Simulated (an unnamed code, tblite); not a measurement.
Spin states of FeCpI(PF3)2 (C₅H₅F₆FeIP₂), formally d⁶, each relaxed with PBE0-D4/def2-SVP in the unnamed code. Electronic energies in the gas phase.

In the def2 sets I takes a core potential; there is no spin–orbit coupling. The xTB rows come from tblite.

Singlet geometry:

```xyz
20

Fe    0.171    0.063   -0.253
C    -1.595   -0.820   -0.900
C    -1.614   -0.605    0.518
C    -0.538   -1.325    1.087
C     0.158   -1.996    0.027
C    -0.507   -1.683   -1.185
H    -2.288   -0.401   -1.628
H    -2.330    0.006    1.068
H    -0.288   -1.361    2.147
H     1.035   -2.633    0.130
H    -0.193   -1.998   -2.178
I     1.599    0.575   -2.362
P     1.872    0.414    0.878
F     3.085   -0.599    0.771
F     1.729    0.348    2.464
F     2.685    1.765    0.806
P    -0.511    2.020   -0.339
F     0.458    3.265   -0.326
F    -1.488    2.511    0.820
F    -1.440    2.454   -1.545
```

Triplet geometry:

```csv
atom,x (Å),y (Å),z (Å)
Fe1,0.5072,0.0317,-0.0479
C2,-0.1424,1.9576,0.7692
C3,-1.2857,1.1135,0.7059
C4,-1.4373,0.7004,-0.6352
C5,-0.4400,1.3909,-1.4260
C6,0.3236,2.1882,-0.5575
H7,0.2772,2.3966,1.6738
H8,-1.8995,0.8021,1.5508
H9,-2.2121,0.0436,-1.0294
H10,-0.3402,1.3307,-2.5094
H11,1.1906,2.7889,-0.8285
I12,2.9212,-0.0455,0.8326
P13,0.8285,-1.5035,-1.4496
F14,2.0126,-1.4163,-2.4904
F15,-0.3379,-1.7797,-2.4949
F16,1.0507,-2.9984,-0.9762
P17,-0.0767,-1.4660,1.7466
F18,0.6541,-2.8129,2.1461
F19,-1.5835,-1.9835,1.8645
F20,-0.0103,-0.7383,3.1556
```

Quintet geometry:

```xyz
20

Fe    0.020    0.452    0.618
C    -0.845    1.387   -1.326
C    -0.576    0.064   -1.768
C     0.815   -0.167   -1.655
C     1.422    1.011   -1.142
C     0.393    1.976   -0.938
H    -1.817    1.880   -1.317
H    -1.313   -0.654   -2.128
H     1.330   -1.093   -1.913
H     2.487    1.168   -0.970
H     0.533    2.997   -0.583
I    -0.023    1.440    2.992
P     1.559   -1.278    1.297
F     3.014   -0.744    1.612
F     1.969   -2.453    0.307
F     1.327   -2.150    2.596
P    -2.052   -0.722    0.998
F    -2.296   -1.591    2.296
F    -2.630   -1.748   -0.071
F    -3.315    0.226    1.091
```

Run but left out: HF/def2-SVP, MP2/def2-SVP (singlet: restricted singlet, unstable towards broken spin symmetry).

Only these spin states were relaxed.

```
           level  triplet − singlet (kcal/mol)  quintet − singlet (kcal/mol)  lowest of these                                  remarks
        GFN1-xTB                          25.4                          49.6          singlet                                        –
        GFN2-xTB                          31.5                          62.9          singlet                                        –
 PBE-D4/def2-SVP                          30.2                          41.1          singlet  restricted SCF unstable in HF (singlet)
PBE0-D4/def2-SVP                          17.9                          13.0          singlet  restricted SCF unstable in HF (singlet)
```

```
  state  donor atoms  mean metal–ligand distance (Å)  range (Å)  Mulliken spin on the metal (PBE0)
singlet            8                           2.138  2.06–2.60                                  0
triplet            8                           2.252  2.10–2.57                               2.07
quintet            8                           2.403  2.21–2.57                               3.57
```

⟨S²⟩ at PBE0-D4/def2-TZVP: singlet 0.00 (pure 0.00).

The xTB methods have no term that favours high spin, so they put low spin too low.

Wall time of the runs with 20 atoms in the input: PBE-D4/def2-SVP single point in the unnamed code (3 runs), 4.8 to 9.5 s each on 6 threads; PBE0-D4/def2-SVP single point in the unnamed code (3 runs), 9.5 to 21 s each on 6 threads; PBE0-D4/def2-SVP relaxation in the unnamed code (3 runs), 99 s to 7.9 min each on 6 threads. They ran on Intel Xeon at 2.7 GHz. The times give a sense of scale, and aren't a controlled comparison. The hosts were shared, so the times are rough. The unnamed code was a development build.
